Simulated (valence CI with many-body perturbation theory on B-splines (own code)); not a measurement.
Forbidden lines of Lv103+

Level of theory: valence CI with perturbative core correlation (CI+MBPT): three valence electrons over a frozen Dirac-Fock core [Ne], radial functions for each j: 11 s, 11 p, 9 d, 7 f, 5 g, 2 h, 1 i, with the one-electron correlation potential Σ1, the two-electron term Σ2, the three-electron term Σ3, Breit, model QED; selected CI, second order for the rest (own B-spline code, finite nucleus).

The last digits are not significant, and no measured levels were compared; by estimate large intervals hold to a few tenths of a per cent, small ones and those within an open d or f shell to about a per cent. The start configuration was taken from a lighter ion of the sequence.

Lines 1 to 30 of 30 in falling wavelength, among levels below 699.55 Ry, chosen from the decays that carry over 1 % of a level's rate. Wavelengths and rates use the calculated energies. Electric multipoles are in the length gauge, E1 and E2 with the static RPA response of the core. S is in atomic units (e²a₀⁴ for E2 and M2, e²a₀⁶ for E3), for M1 in squared Bohr magnetons. Weak lines are less certain than strong ones. Lines between different terms over intervals too small for the method are left out, as are lines whose strength nearly cancels. The highest levels of a list are the least certain.

Levels are named by their leading jj configuration (3d3/2^4 stands for four electrons in 3d with j = 3/2), which in mixed levels can hold well under half, so a name can repeat and another be missing. Letters in brackets count levels of one name in rising energy.

```tsv
λ vac (nm)	Upper	Lower	Type	A (s⁻¹)	S (a.u.)
0.3407	(3s 3p3/2 3d5/2) J=9/2	(3s 3p1/2 3d5/2) J=5/2 [b]	E2	3.20e+09	1.31e-05
0.3388	(3s 3p3/2 3d5/2) J=9/2	(3s 3p1/2 3d5/2) J=7/2	M1	1.90e+11	2.74e+00
0.3388	(3s 3p3/2 3d5/2) J=9/2	(3s 3p1/2 3d5/2) J=7/2	E2	1.81e+10	7.22e-05
0.3388	(3s 3p1/2 3p3/2) J=3/2 [a]	(3s 3p1/2^2) J=1/2	M1	1.99e+11	1.15e+00
0.3362	(3s 3p3/2 3d5/2) J=9/2	(3s 3p1/2 3d5/2) J=5/2 [a]	E2	3.47e+10	1.33e-04
0.3359	(3s 3p3/2 3d5/2) J=7/2 [a]	(3s 3p1/2 3d5/2) J=5/2 [b]	M1	1.20e+11	1.35e+00
0.3357	(3s 3p1/2 3p3/2) J=5/2	(3s 3p1/2^2) J=1/2	E2	4.60e+10	1.05e-04
0.3331	(3s^2 3p3/2) J=3/2	(3s^2 3p1/2) J=1/2	M1	1.89e+11	1.04e+00
0.3331	(3s^2 3p3/2) J=3/2	(3s^2 3p1/2) J=1/2	E2	5.54e+10	8.11e-05
0.3318	(3s 3p3/2 3d5/2) J=1/2	(3s 3p1/2 3d5/2) J=3/2	M1	1.92e+11	5.19e-01
0.3083	(3s 3p1/2 3p3/2) J=5/2	(3s^2 3p1/2) J=1/2	M2	2.15e+09	3.21e-06
0.2847	(3s 3p1/2 3d3/2) J=3/2 [a]	(3s^2 3p1/2) J=1/2	E2	2.39e+10	1.59e-05
0.2822	(3s 3p1/2 3d3/2) J=5/2	(3s^2 3p1/2) J=1/2	E2	8.82e+10	8.46e-05
0.2821	(3p1/2 3d3/2 3d5/2) J=9/2	(3s 3p1/2 3d5/2) J=5/2 [b]	E2	6.65e+10	1.06e-04
0.2808	(3p1/2 3d3/2 3d5/2) J=9/2	(3s 3p1/2 3d5/2) J=7/2	E2	4.18e+10	6.52e-05
0.2801	(3p1/2^2 3d3/2) J=3/2	(3s 3p1/2^2) J=1/2	E2	1.31e+11	8.09e-05
0.2793	(3p1/2 3d3/2 3d5/2) J=3/2	(3s 3p1/2 3d5/2) J=5/2 [a]	E2	8.44e+10	5.13e-05
0.2789	(3p1/2 3d3/2 3d5/2) J=1/2	(3s 3p1/2 3d5/2) J=5/2 [a]	E2	9.80e+10	2.95e-05
0.2452	(3s 3p3/2 3d5/2) J=7/2 [a]	(3s^2 3p3/2) J=3/2	E2	1.61e+11	1.02e-04
0.2448	(3p1/2 3d3/2 3d5/2) J=7/2	(3s 3p1/2 3d3/2) J=5/2	E2	1.72e+11	1.08e-04
0.2447	(3s 3p3/2 3d5/2) J=3/2 [a]	(3s^2 3p3/2) J=3/2	E2	3.38e+11	1.06e-04
0.2437	(3s 3p1/2 3d5/2) J=5/2 [b]	(3s^2 3p1/2) J=1/2	E2	3.05e+11	1.41e-04
0.2436	(3p1/2 3d3/2 3d5/2) J=9/2	(3s 3p1/2 3d3/2) J=5/2	E2	2.53e+11	1.94e-04
0.2435	(3s 3p1/2 3d5/2) J=3/2	(3s^2 3p1/2) J=1/2	E2	3.31e+11	1.01e-04
0.2430	(3p1/2^2 3d5/2) J=5/2	(3s 3p1/2^2) J=1/2	E2	2.64e+11	1.20e-04
0.2429	(3p1/2 3d3/2 3d5/2) J=7/2	(3s 3p1/2 3d3/2) J=3/2 [a]	E2	7.63e+10	4.61e-05
0.2428	(3s 3p3/2 3d5/2) J=1/2	(3s^2 3p3/2) J=3/2	E2	3.27e+11	4.93e-05
0.2426	(3p1/2 3d3/2 3d5/2) J=5/2	(3s 3p1/2 3d3/2) J=3/2 [a]	E2	1.44e+11	6.47e-05
0.2421	(3p1/2 3d3/2 3d5/2) J=3/2	(3s 3p1/2 3d3/2) J=3/2 [a]	E2	1.93e+11	5.74e-05
0.2417	(3p1/2 3d3/2 3d5/2) J=1/2	(3s 3p1/2 3d3/2) J=3/2 [a]	E2	2.16e+11	3.18e-05
```

Run time: the calculation behind this took 1.8 min (wall time) on one thread of Intel Xeon at 2.6 GHz (Ice Lake). The host was shared with other jobs, which can slow a run.
